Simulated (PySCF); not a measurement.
## Computed structure and properties of Nd(NCS)3

System: Nd(NCS)3 (singlet in the valence; each metal's 4f electrons, 3 of them, lie in its core potential, out of spins and levels); start: template (D3h). Method: PySCF 2.14.0, RKS PBE, Nd lcecp-1-SVP with ECP49, N def2-SVP, C def2-SVP, S def2-SVP; non-relativistic Hamiltonian with scalar-relativistic core potentials where named; density fitting; no spin-orbit coupling.

Input of the relaxation:

```python
mol = gto.M(atom='''
Nd     0.00000     0.00000     0.00000
N      2.40176    -0.00002    -0.00000
C      3.59171    -0.00003    -0.00000
S      5.20171    -0.00004    -0.00000
N     -1.20086     2.07999     0.00000
C     -1.79583     3.11053     0.00000
S     -2.60082     4.50484     0.00000
N     -1.20089    -2.07997    -0.00000
C     -1.79588    -3.11050    -0.00000
S     -2.60089    -4.50480    -0.00000''',
    basis={'Nd': 'lcecp-1-SVP', 'N': 'def2-SVP', 'C': 'def2-SVP', 'S': 'def2-SVP'},
    ecp={'Nd': 'lcecp-1-SVP'},
    charge=0, spin=0)
mf = dft.RKS(mol, xc='PBE')
mf.grids.atom_grid = (50, 194)  # f atoms: unpruned, at least (60, 302)
mf = mf.density_fit()  # fitting sets: Nd AutoAux, N def2-universal-JKFIT, C def2-universal-JKFIT, S def2-universal-JKFIT
mf.conv_tol = 1e-08; mf.max_cycle = 55
mf.kernel(dm0)  # dm0: converged density of the start geometry
# quasi-Newton relaxation in Cartesian coordinates to a largest gradient under 0.00045 Eh/bohr, steps kept in the point group
```

Run from Python with OMP_NUM_THREADS=4; the lines above give its settings. Where DIIS fails, smearing, a level shift and second-order steps follow.
It took 64 s on 4 threads of Arm Neoverse V1, with other jobs on the host, from the converged density of the start.

Course of the relaxation:

| step | energy above end (eV) | largest force component within the symmetry (eV/Å) |
| --- | --- | --- |
| 0 | 0.5074 | 4.060 |
| 1 | 0.2068 | 1.854 |
| 2 | 0.0462 | 0.884 |
| 3 | 0.0004 | 0.091 |
| 4 | 0.0000 | 0.022 |
| 5 | 0.0000 | 0.003 |

Relaxed geometry (D3h):

```xyz
10

Nd    0.0000    0.0000    0.0000
N     2.2560    0.0000    0.0000
C     3.4752    0.0000    0.0000
S     5.0635    0.0000    0.0000
N    -1.1280    1.9538    0.0000
C    -1.7376    3.0097    0.0000
S    -2.5317    4.3851    0.0000
N    -1.1280   -1.9538    0.0000
C    -1.7376   -3.0096    0.0000
S    -2.5318   -4.3851    0.0000
```

```json
{"contact": "Nd1–N2 (NCS)", "Å": "2.256"}
{"contact": "Nd1–N5 (NCS)", "Å": "2.256"}
{"contact": "Nd1–N8 (NCS)", "Å": "2.256"}
```

On the finer grid (75, 302):

```json
{"HOMO": "-6.12 eV", "LUMO": "-3.56 eV", "Dipole about the centre of mass": "0.00 D", "Set of Mulliken populations of Nd1 outside the core potential": "s 2.17, p 6.24, d 1.35, f 0.07", "D3(BJ) dispersion energy (not in the energies)": "-0.314 eV"}
```

```tsv
atom	Mulliken (e)	Löwdin (e)	spin (e)
Nd1	1.17	0.81	0.00
N2	-0.25	-0.22	0.00
C3	-0.02	-0.13	0.00
S4	-0.12	0.08	0.00
N5	-0.25	-0.22	0.00
C6	-0.02	-0.13	0.00
S7	-0.12	0.08	0.00
N8	-0.25	-0.22	0.00
C9	-0.02	-0.13	0.00
S10	-0.12	0.08	0.00
```

The 4f levels lie in the core potential and are missing. Their spin isn't counted.

On the grid (50, 194), as all that follows. Harmonic modes: a minimum within the noise of the softest modes; lowest -17 cm⁻¹ (negative: unstable), highest 2040 cm⁻¹, zero-point energy 0.821 eV.

Taking off one NCS (charge -1, singlet; the rest: singlet) in vacuum, both parts rigid, costs 7.70 eV; the small basis without counterpoise inflates it. Most of it is the attraction of opposite charges; other ways to part are cheaper, and one spin state was tried for the rest.

Rigid scan of NCS along the line from its metal:

distance to N2 (Å), energy (eV) and a bar:
```
     1.96      0.860 ############
     2.06      0.332 ####
     2.16      0.073 #
     2.26      0.000 
     2.36      0.055 #
     2.46      0.195 ###
     2.66      0.614 ########
     2.96      1.349 ##################
     3.36      2.233 ##############################
```

One start shape was tried, so this needn't be the lowest isomer.

An lcecp potential fixes the number of 4f electrons, so in runs with it no electron can move into or out of that shell.
